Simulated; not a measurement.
Calculated with an electronic-structure code (gas phase, PBE0-D4/def2-TZVP geometries, no zero-point term in ΔE). CBS: MP2 limit from def2 TZ/QZ plus the TZ coupled-cluster correction, frozen cores. This one scheme is used for every species. Functionals use def2-TZVPP. B3LYP here is the variant with VWN-RPA as its local correlation; programs differ in this. def2 core potentials past Kr. For In outer-core shells are correlated without core-valence functions, which leaves a few kJ/mol of doubt a bond. One conformer a species, not always the lowest.

`C[CH2][In]([OH])[OH]` + H₂S → `C[CH2][In]([OH])[SH]` + H₂O  (ligand exchange at the In–O bond)

```csv
level,ΔE (kJ/mol),difference from CCSD(T)/CBS
PBE-D4,-63.2,0.1
r2SCAN-D4,-63.5,-0.2
PBE0-D4,-70.3,-7.0
B3LYP-D4,-61.2,2.1
ωB97X-V,-59.3,4.0
ωB97M-V,-62.9,0.4
B2PLYP,-58.3,5.0
PBE,-60.4,2.9
r2SCAN,-62.7,0.6
PBE0,-67.6,-4.3
B3LYP,-56.7,6.6
HF/def2-TZVPP,-64.0,-0.7
MP2/def2-TZVPP,-66.3,-3.0
SCS-MP2/def2-TZVPP,-60.3,3.0
CCSD/def2-TZVPP,-62.3,1.0
CCSD(T)/def2-TZVPP,-62.5,0.8
HF/def2-QZVPP,-62.7,0.6
MP2/def2-QZVPP,-66.3,-3.0
SCS-MP2/def2-QZVPP,-60.6,2.7
HF/CBS(def2),-62.5,0.8
MP2/CBS(def2),-67.1,-3.8
CCSD/CBS(def2),-63.1,0.2
CCSD(T)/CBS,-63.3,0
```

Largest T1 diagnostic among the species: 0.015.

The D4 term adds −4.6 kJ/mol with B3LYP and −2.6 kJ/mol with PBE0; it sums over pairs of atoms, weighted by their polarisabilities, and B3LYP, whose exchange is more repulsive, gets the larger term. From PBE to PBE0 (25 % exact exchange), in def2-TZVPP and without D4, ΔE moves by −7.2 kJ/mol.

CCSD(T)/CBS has its own doubt, a few kJ/mol and more with outer-core shells, so smaller differences from it don't rank the levels.

Wall-clock times of runs on species here (3 to 12 atoms): B97M-V/def2-TZVPP single point (3 runs), 0.55 to 12 s each on 2 to 4 threads; MP2/def2-QZVPP single point (2 runs), 5.5 to 41 s each on 2 to 4 threads, plus one NVIDIA H100 GPU for one of the runs. They ran on AMD EPYC 7R13 or Arm Neoverse V1 (where recorded). Some hosts and some GPUs were shared, and the program was a development build.
